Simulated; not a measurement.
Reactions of `C#CO[SiH2]Br`.

Isolated molecules relaxed with PBE0-D4/def2-TZVP; ΔE leaves out vibrations. CCSD(T)/CBS adds triple-zeta CCSD(T) − MP2 to the extrapolated MP2 energy (def2 sets, frozen cores). This one scheme is used for every species, atoms too. DFT in def2-TZVPP. B3LYP here is the variant with VWN-RPA as its local correlation; programs differ in this. No spin–orbit coupling; open shells (•) take unrestricted orbitals. Spin–orbit coupling would lower the free atoms: a little for C, O, Si; clearly for Br. For Br, Se outer-core shells are correlated without core-valence functions, so the limit isn't a true one: a few kJ/mol of doubt a bond, and 10 to 20 or more in all where bonds break to atoms. Scalar relativity is left out up to krypton. One conformer a species, not always the lowest.

| reaction | r2SCAN-D4 (eV) | B3LYP-D4 (eV) | PBE0-D4 (eV) | ωB97M-V (eV) | CCSD(T)/CBS(def2) (eV) |
| --- | --- | --- | --- | --- | --- |
| `C#CO[SiH2]Br` + `BO` → `BO[SiH2]Br` + `C#CO` | 0.04 | 0.04 | 0.03 | 0.03 | 0.04 |
| `C#CO[SiH2]Br` + H₂Se → `[SeH][SiH2]Br` + `C#CO` | 0.27 | 0.32 | 0.18 | 0.30 | 0.30 |
| `C#CO[SiH2]Br` → Br• + 2 C• + 3 H• + O• + Si• | 31.89 | 31.62 | 31.79 | 31.80 | 31.83 |
| `C#CO[SiH2]Br` + `OCF` → `FCO[SiH2]Br` + `C#CO` | -0.03 | -0.03 | -0.03 | -0.05 | -0.02 |
| `C#CO[SiH2]Br` → `C#CO` + `[SiH]Br` | 3.06 | 2.84 | 2.91 | 2.85 | 2.95 |
| `C#CO[SiH2]Br` + silanol → `[SiH3]O[SiH2]Br` + `C#CO` | -0.27 | -0.30 | -0.29 | -0.29 | -0.27 |
| `C#CO[SiH2]Br` + `[NH2][AlH2]` → `[AlH2][NH][SiH2]Br` + `C#CO` | 0.24 | 0.25 | 0.18 | 0.22 | 0.24 |
| `C#CO[SiH2]Br` + H–F → `C#CO[SiH2]F` + HBr | -0.55 | -0.56 | -0.44 | -0.54 | -0.49 |
| `C#CO[SiH2]Br` + H₂ → `C#CO[SiH3]` + HBr | 0.81 | 0.74 | 0.77 | 0.77 | 0.79 |

Largest T1 diagnostic: 0.014, for `BO`.

Wall-clock times of runs on species here (2 to 9 atoms): PBE0-D4/def2-TZVPP single point (18 runs), 0.05 to 11 s each on 2 to 4 threads; PBE0-D4/def2-TZVP vibrational analysis (17 runs), 0.15 s to 4.3 min each on 2 to 4 threads, plus one NVIDIA H100 GPU for one of the runs. They ran on various AMD EPYC, Arm Neoverse and Intel Xeon processors (where recorded). Some hosts and some GPUs were shared, so the times are rough. The program was a development build.
